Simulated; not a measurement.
PBE against CCSD(T) for [AlH2]+. Each level is taken at its own relaxed geometries (where no basis is named, def2-TZVP; correlated levels with the program's default frozen cores; DFT functionals carry a dispersion term only where D3 is named; B3LYP without a tag has the VWN-RPA local term).

The structure compared is the lowest at CCSD(T) among those that both levels reach and that pass the checks made (modes over 15 cm⁻¹, clear bonding, no singlet with degenerate open orbitals and, where defined, T1 under 0.022 for singlets or 0.03 for open shells and <S²> within 0.1 of the pure value). Its geometry at CCSD(T):

```xyz
3

Al     0.0000     0.0000    -0.0001
H      0.2445    -1.5277     0.0859
H     -0.2445     1.5276    -0.0858
```
Charge +1, spin multiplicity 1.

```tsv
quantity	BLYP/6-31G*	B3LYP/6-31G*	HF/STO-3G	PBE	r2SCAN	B3LYP (VWN5)	CAM-B3LYP	CCSD(T)	PBE − CCSD(T)
triplet above singlet (kcal/mol)	64.7	66.6	-	62.7	60.5	66.0	67.0	69.4	-6.8
mean Al–H bond of the singlet (Å)	1.568	1.557	1.468	1.566	1.552	1.550	1.544	1.549	+0.017
highest mode of the singlet (cm⁻¹)	2063	2124	2807	2045	2115	2112	2143	2120	-75
harmonic zero-point energy of the singlet (kcal/mol)	7.26	7.50	9.89	7.23	7.48	7.47	7.60	7.42	-0.19
```

A dash: that level gave no like point that passes the checks.

Energy differences are electronic, without zero-point terms. Open shells are unrestricted. Singlets are restricted at CCSD(T). Singlets are unrestricted at BLYP/6-31G*, B3LYP/6-31G*, PBE, r2SCAN, B3LYP (VWN5), CAM-B3LYP, HF/STO-3G. CCSD(T) started from a stationary point reached with r2SCANh/def2-TZVP. Only some starts were tried; other isomers or loose complexes may lie lower. Modes are matched by rank, not by symmetry. The multiplicity alone is fixed; the levels may sit in different spatial states. 

CCSD(T) is a level with limits of its own, so these are differences from it and not errors. Differences are taken before rounding.
Like structures have the same bonds, angles within 12° and torsions within 30°; open shells and d-metal species must also agree within 0.045 Å and 12 % in the top mode, and such a diatomic may not be both longer by over 0.015 Å and stiffer by over 3 % at one level, to screen out the grossest mismatches of electronic state.
Bonds are judged by distance (1.2 times the sum of covalent radii, 1.32 for bridging hydrogen, 1.5 where pieces are held stiffly; atoms across a flat four-ring of two O, N, S or halogen bridges, and doubly bridged s-block atoms, are not joined).
